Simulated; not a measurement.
Reactions of `C[CH](C)[Ga]([OH])[SH]`.

Computed with an electronic-structure code on PBE0-D4/def2-TZVP structures; ΔE is electronic, products minus reactants. CCSD(T)/CBS adds triple-zeta CCSD(T) − MP2 to the extrapolated MP2 energy (def2 sets, frozen cores). This one scheme is used for every species. For Ga outer-core shells are correlated without core-valence functions, which leaves a few kJ/mol of doubt a bond. Scalar relativity is left out up to krypton. Each species was taken in one conformer, which may not be the lowest.

Order these by ΔE at CCSD(T)/CBS, lowest first. (An estimate is asked.)
A. `C[CH](C)[Ga]([OH])[SH]` + `F[SiH](F)S` → `[OH][Ga]([SH])[SH]` + `CC(C)[SiH](F)F`
B. `C[CH](C)[Ga]([OH])[SH]` + H₂S → `[OH][Ga]([SH])[SH]` + `CCC`
C. `C[CH](C)[Ga]([OH])[SH]` + `NB(F)Cl` → `[OH][GaH][SH]` + `CC(C)NB(F)Cl`
D. `C[CH](C)[Ga]([OH])[SH]` + `O[SiH](F)F` → `CC(C)O[SiH](F)F` + `[OH][GaH][SH]`
E. `C[CH](C)[Ga]([OH])[SH]` + H₂O → `[OH][Ga]([OH])[SH]` + `CCC`
F. `C[CH](C)[Ga]([OH])[SH]` + `CC(C)O[SiH3]` → `CC(C)[O][Ga]([SH])[CH](C)C` + `O[SiH3]`
G. `C[CH](C)[Ga]([OH])[SH]` + `C[Si](C)(N)O` → `C[CH](C)[Ga]([OH])[OH]` + `C[Si](C)(N)S`
H. `C[CH](C)[Ga]([OH])[SH]` + CH₃SH → `CSC(C)C` + `[OH][GaH][SH]`

B (-100.2 kJ/mol), E (-66.5 kJ/mol), A (-39.2 kJ/mol), F (+5.5 kJ/mol), H (+20.7 kJ/mol), C (+39.1 kJ/mol), D (+57.0 kJ/mol), G (+71.3 kJ/mol).

Largest T1 diagnostic: 0.014, for `[OH][GaH][SH]`.

Wall times of runs on species here: PBE0-D4/def2-TZVP vibrational analysis (13 runs), 0.8 s to 4.4 min each. They ran on 2 to 4 threads of various Arm Neoverse and Intel Xeon processors (where recorded), plus one NVIDIA H100 GPU for one of the runs. Some shared hosts and GPUs; development build.
